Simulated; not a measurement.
Reactions of BClFH₃Si, SMILES `B[SiH](F)Cl`.

Calculated with an electronic-structure code (gas phase, PBE0-D4/def2-TZVP geometries, no zero-point term in ΔE). CCSD(T)/CBS adds triple-zeta CCSD(T) − MP2 to the extrapolated MP2 energy (def2 sets, frozen cores). This one scheme is used for every species. Elements past krypton have def2 core potentials. For In outer-core shells are correlated without core-valence functions, which leaves a few kJ/mol of doubt a bond. Each species was taken in one conformer, which may not be the lowest.

Problem. Order these by ΔE at CCSD(T)/CBS, lowest first. (Best estimate.)
A. `B[SiH](F)Cl` + NH₃ → `N[SiH](F)Cl` + BH₃
B. `B[SiH](F)Cl` + H₂ → `B[SiH2]Cl` + H–F
C. `B[SiH](F)Cl` → `BF` + `[SiH]Cl`
D. `B[SiH](F)Cl` + `BS[SiH2]C` → `BSB` + `C[SiH2][SiH](F)Cl`
E. `B[SiH](F)Cl` + SiH₄ → `B[SiH]([SiH3])Cl` + H–F
F. `B[SiH](F)Cl` + `BNC` → `BN(B)C` + `F[SiH2]Cl`
G. `B[SiH](F)Cl` + `C[O][In]([CH3])[NH2]` → `B[SiH](C)Cl` + `C[O][In]([NH2])[F]`
H. `B[SiH](F)Cl` + silanol → `B[SiH](Cl)O[SiH3]` + H–F

Solution. F (-122.0 kJ/mol), A (-92.0 kJ/mol), D (-32.4 kJ/mol), H (+16.0 kJ/mol), G (+67.8 kJ/mol), B (+117.0 kJ/mol), E (+130.1 kJ/mol), C (+169.2 kJ/mol).

Largest T1 diagnostic: 0.016, for `C[O][In]([NH2])[F]`.

Wall times of runs on species here: PBE0-D4/def2-TZVP vibrational analysis (21 runs), 0.15 s to 3.1 min each. They ran on 2 to 4 threads of various AMD EPYC, Arm Neoverse and Intel Xeon processors (where recorded), plus one NVIDIA H100 GPU for 2 of the runs. Some shared hosts and GPUs; development build.
